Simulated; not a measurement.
Basis sets compared for S-phenylthianthrenium hydroxide (C18H14OS2). Total charge 0; singlet. Geometry PBE-D4/def2-SVP. The program on 2 threads of AMD EPYC 7R13 on a shared host and a share (18 GiB) of an NVIDIA H100 80GB HBM3; times are rough, and most runs start from earlier orbitals.

Cartesian coordinates in Å:
```
O -0.2239 -1.8425 2.3291
H -0.5959 -1.4642 3.1521
C 0.6929 -3.5216 -2.0765
C 1.2135 -2.2177 -2.1008
C 0.7889 -1.2707 -1.1576
C -0.1455 -1.6524 -0.1846
S -0.7566 -0.4615 1.0353
C -1.3238 0.8244 -0.3450
C -1.8099 0.4341 -1.6053
C -2.5540 1.3251 -2.3956
C -2.8221 2.6235 -1.9341
C -2.3432 3.0301 -0.6815
C -1.6120 2.1228 0.1080
S -1.0977 2.6569 1.7370
C 0.4967 1.8830 1.8350
C 1.5981 2.6337 2.2952
C 2.8553 2.0342 2.4254
C 3.0261 0.6773 2.0965
C 1.9393 -0.0828 1.6514
C 0.6806 0.5243 1.5131
C -0.6579 -2.9557 -0.1310
C -0.2419 -3.8864 -1.0948
H 1.0233 -4.2592 -2.8234
H 1.9546 -1.9299 -2.8616
H 1.1752 -0.2419 -1.1812
H -1.6213 -0.5835 -1.9793
H -2.9274 0.9995 -3.3786
H -3.3999 3.3264 -2.5526
H -2.5264 4.0506 -0.3116
H 1.4500 3.6960 2.5395
H 3.7081 2.6291 2.7852
H 4.0106 0.1993 2.2085
H 2.0306 -1.1611 1.4674
H -1.3399 -3.2290 0.6840
H -0.6445 -4.9102 -1.0674
```

Single mean-field runs in def2-TZVP are fitted with def2-universal-jkfit.

Binding counts from free atoms (O triplet, H doublet, C triplet, S triplet) in the same basis, without a counterpoise term.

| level | functions | energy (Eh) | HOMO (eV) | LUMO (eV) | binding per atom (eV) | wall time |
| --- | --- | --- | --- | --- | --- | --- |
| PBE-D4/def2-SVP | 372 | -1563.8195 | -4.67 | -1.77 | 5.29 | 7 s |
| PBE0-D4/def2-SVP | 372 | -1563.9275 | -5.87 | -0.94 | 5.16 | 8.5 s |

Q: Estimate the rows for PBE-D4/def2-TZVP, PBE0-D4/def2-TZVP.

A: 
| level | functions | energy (Eh) | HOMO (eV) | LUMO (eV) | binding per atom (eV) | wall time |
| --- | --- | --- | --- | --- | --- | --- |
| PBE-D4/def2-TZVP | 747 | -1564.9281 | -4.96 | -1.92 | 5.22 | 10 s |
| PBE0-D4/def2-TZVP | 747 | -1565.0259 | -6.07 | -1.06 | 5.09 | 11 s |
